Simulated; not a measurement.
Sg3+, 103 electrons, occupied as [Rn] 5f14 6d1 7p2 (not the ground configuration). Method: scalar-relativistic Kohn-Sham, PBE, spin-polarised, spherical densities, point nucleus; open shells are filled with parallel spins first (spin-orbit coupling, left out, can overturn this in heavy ions); computed with a radial shooting solver on a logarithmic mesh with Libxc functionals.

Local quantities along the radius. ELF = 1/(1 + alpha^2) is the electron localisation function; alpha = (tau - tau_W)/tau_unif compares the Pauli kinetic energy density with that of the uniform gas (summed over spins). tau is taken from the large components.

```
   r/bohr * ELF (the largest magnitude, 1, reaches the edge; | marks zero)
0.0008945 |                                                      *
 0.001222 |                                                      *
  0.00167 |                                                      *
 0.002299 |                                                      *
 0.003141 |                                                      *
 0.004326 |                                                     *
 0.005909 |                                                    *
 0.008073 |                                            *
  0.01112 |                           *
  0.01519 |                 *
  0.02075 |                          *
  0.02858 |                                       *
  0.03904 |                                      *
  0.05333 |                     *
  0.07345 |                        *
   0.1003 |                                     *
   0.1382 |                        *
   0.1888 |                       *
   0.2579 |                                      *
   0.3552 |                    *
   0.4852 |                         *
   0.6629 |                                 *
   0.9128 |                         *
    1.247 |                            *
    1.704 |                  *
    2.346 |      *
    3.205 |                             *
    4.414 |                       *
     6.03 | *
    8.238 *
```

On this mesh the ELF has minima near r = 0.015, 0.063, 0.16, 0.41, 0.91, 2.3 bohr, which separate the shells, and maxima near 0.033 (0.75), 0.10 (0.70), 0.26 (0.71), 0.57 (0.63), 1.2 (0.53), 3.8 (0.59).

Cost: the calculation behind this took 0.54 s on one thread (processor not recorded).
